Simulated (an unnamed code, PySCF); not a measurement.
This unnamed-code input computes a SVWN5/def2-TZVPD energy:

Unnamed-code input:
```yaml
crystal:
  periodic: [false, false, false]
  atoms:
    - {symbol: C, position_ang: [-2.40572217, 0.19589053, -0.10945038]}
    - {symbol: C, position_ang: [-0.98179752, 0.36282453, 0.41768322]}
    - {symbol: C, position_ang: [0.04623637, -0.30218221, -0.48837562]}
    - {symbol: S, position_ang: [1.76781554, -0.20198827, 0.11709108]}
    - {symbol: H, position_ang: [-2.67828148, -0.85968184, -0.18057449]}
    - {symbol: H, position_ang: [-3.12744383, 0.68218435, 0.54880034]}
    - {symbol: H, position_ang: [-2.51422136, 0.63418117, -1.10428319]}
    - {symbol: H, position_ang: [-0.74342541, 1.42639086, 0.50893567]}
    - {symbol: H, position_ang: [-0.89720017, -0.05886426, 1.42168843]}
    - {symbol: H, position_ang: [-0.00028286, 0.10515515, -1.49922205]}
    - {symbol: H, position_ang: [-0.14885085, -1.37378329, -0.56566815]}
    - {symbol: H, position_ang: [1.87235736, 1.13703297, 0.07772288]}
basis:
  gaussian:
    orbitals: def2-TZVPD
hamiltonian:
  xc: {name: SVWN5}
output: {forces: true}
```

Problem. Write an input for the same energy in PySCF and say what it gives.

Solution. 
```python
from pyscf import gto, scf, dft

mol = gto.M(
    atom='''
    C    -2.40572217    0.19589053   -0.10945038
    C    -0.98179752    0.36282453    0.41768322
    C     0.04623637   -0.30218221   -0.48837562
    S     1.76781554   -0.20198827    0.11709108
    H    -2.67828148   -0.85968184   -0.18057449
    H    -3.12744383    0.68218435    0.54880034
    H    -2.51422136    0.63418117   -1.10428319
    H    -0.74342541    1.42639086    0.50893567
    H    -0.89720017   -0.05886426    1.42168843
    H    -0.00028286    0.10515515   -1.49922205
    H    -0.14885085   -1.37378329   -0.56566815
    H     1.87235736    1.13703297    0.07772288
    ''',
    basis='def2-tzvpd',
    charge=0,
    spin=0,
    verbose=4,
)

mf = dft.RKS(mol, xc='svwn').density_fit(auxbasis='def2-universal-jkfit')
mf.grids.level = 3
mf.conv_tol = 1e-9
mf.max_cycle = 100
mf.max_memory = 1500
mf.kernel()
if not mf.converged:
    mf = mf.newton()
    mf.kernel(mf.make_rdm1())
mf.analyze()
```
It gives -514.87588 Eh, and the unnamed code -514.87578 Eh, a difference of 0.10 mEh, from the treatment of integrals and grids.
